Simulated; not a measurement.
Consider the redistribution: `S[SiH2][SiH2]CCl` + `[Cl][SnH3]` → `S[SiH2]Cl` + `ClC[SiH2][SnH3]`.

Isolated molecules relaxed with PBE0-D4/def2-TZVP; ΔE leaves out vibrations. CCSD(T)/CBS adds triple-zeta CCSD(T) − MP2 to the extrapolated MP2 energy (def2 sets, frozen cores). Functionals use def2-TZVPP. def2 core potentials past Kr. For Sn outer-core shells are correlated without core-valence functions, which leaves a few kJ/mol of doubt a bond. Each species was taken in one conformer, which may not be the lowest.

CCSD(T)/CBS gives -38.8 kJ/mol.

(1) Another level gave -31.9 kJ/mol. Which?
A. PBE/def2-TZVPP
B. MP2/def2-TZVPP
C. CCSD/def2-TZVPP
D. HF/def2-TZVPP

Largest T1 diagnostic among the species: 0.012.

Results:

(1) A. PBE -31.9, CCSD/def2-TZVPP -37.8, HF/def2-TZVPP -26.5, MP2/def2-TZVPP -46.0 kJ/mol.

In def2-TZVPP, CCSD(T) changes the Hartree–Fock value by −11.9 kJ/mol (the triples alone add −0.7 kJ/mol) and MP2 changes it by −19.5 kJ/mol.

CCSD(T)/CBS has its own doubt, a few kJ/mol and more with outer-core shells, so smaller differences from it don't rank the levels.

Wall times of runs on species here (5 to 12 atoms): PBE0-D4/def2-TZVPP single point (4 runs), 1.1 to 4.3 s each; CCSD(T)/def2-TZVPP single point (4 runs), 5.5 s to 3.5 min each. They ran on 2 to 4 threads of Arm Neoverse V2 (where recorded). Some hosts were shared, and the program was a development build.
